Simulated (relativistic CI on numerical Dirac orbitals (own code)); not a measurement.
**Og⁴⁺: q coefficients and field-shift factors**

Method of calculation: Dirac-Coulomb-Breit CI, KLI orbitals optimised for each configuration, valence Slater integrals scaled by 0.85, P86 correlation energy added to each configuration, derivatives by finite differences, QED left out (own radial code, finite nucleus).

Configuration list (outside the closed core [Rn] 5f14 6d10): 7s²7p², 7s²7p7d, 7s7p³, 7s²7p8s, 7s²6f², 7s²7d², 7s²7p7f, 7s²7p6f. Levels of other configurations are missing.

With x = (α/α₀)² − 1 an excitation energy changes as ω = ω₀ + qx; K = 2q/ω₀ is the relative enhancement. Terms are leading LS components, so labels can repeat. The field-shift factor is F = δν/δ⟨r²⟩ for the transition from the lowest level.

Lowest level 7s²7p² ³P0.

```
       Level  ω₀ (cm⁻¹)  q (cm⁻¹)  F (GHz/fm²)
  7s²7p² ³P1     101632    238400         -760
  7s²7p² ¹D2     106217    235900         -749
7s²7p8s ³P°0     208758    146500          294
7s²7p8s ³P°1     208967    150000          203
  7s7p³ ³P°2     212303    293000        -2520
  7s²7p² ³P2     215148    478100        -1510
7s²7p7d ³F°2     218519    237900         -705
7s²7p7d ³D°1     222445    247200        -1080
 7s²7p6f ³G3     226605    252600         -626
  7s²7p² ¹S0     227227    486300        -1540
7s²7p7d ³F°3     230032    231200         -532
 7s²7p6f ³D3     231496    250800         -607
 7s²7p6f ³G4     233170    251600         -609
```

At this charge configurations can still be misplaced by up to about 7 % of their energy. Levels and lines within the n = 5 or 6 shells can be off by up to 10 % or somewhat more, and those that change n by about 2 %, since core polarisation is missing.

(1) Which transition from the lowest level has the largest |K|?

## Answers

(1) 7s²7p² ³P1 at 101632 cm⁻¹, K = 4.69.
